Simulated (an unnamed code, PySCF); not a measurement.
C₂H₆F₂Si, SMILES C[Si](C)(F)F.

Coordinates come from a B3LYP-D3(BJ)/def2-SVP optimisation.

Vertical ionisation energy (IE) and electron affinity (EA) in eV. Rows of orbital energies are one-electron estimates. Where ΔSCF, EOM or ADC give a negative EA the extra electron is unbound and the value depends on the basis.

| level | IE | EA |
|---|---|---|
| −ε(HOMO), −ε(LUMO), PBE0/def2-TZVP (PySCF) | 9.04 | -0.87 |
| −ε(HOMO), −ε(LUMO), PBE/def2-TZVP (PySCF) | 7.61 | -0.08 |
| ΔSCF, CAM-B3LYP/def2-SVPD (unnamed code), final states of multiplicity 2 and 2 | 11.50 | -1.53 |
| ΔSCF, PBE/def2-SVPD (unnamed code), final states of multiplicity 2 and 2 | [?] | [?] |

Problem. What belongs in the gaps? (An estimate is asked for; the answer gives what the named calculation found.)

Solution. 
- ΔSCF, PBE/def2-SVPD (unnamed code), final states of multiplicity 2 and 2, IE: 10.85
- ΔSCF, PBE/def2-SVPD (unnamed code), final states of multiplicity 2 and 2, EA: -1.27

Problem. What vertical singlet–triplet gap does ΔSCF give with CAM-B3LYP/def2-SVPD (unnamed code) and with PBE/def2-SVPD (unnamed code)? (An estimate is asked for; the answer gives what the named calculation found.)

Solution. 8.46 and 7.57 eV (triplet above singlet where positive).
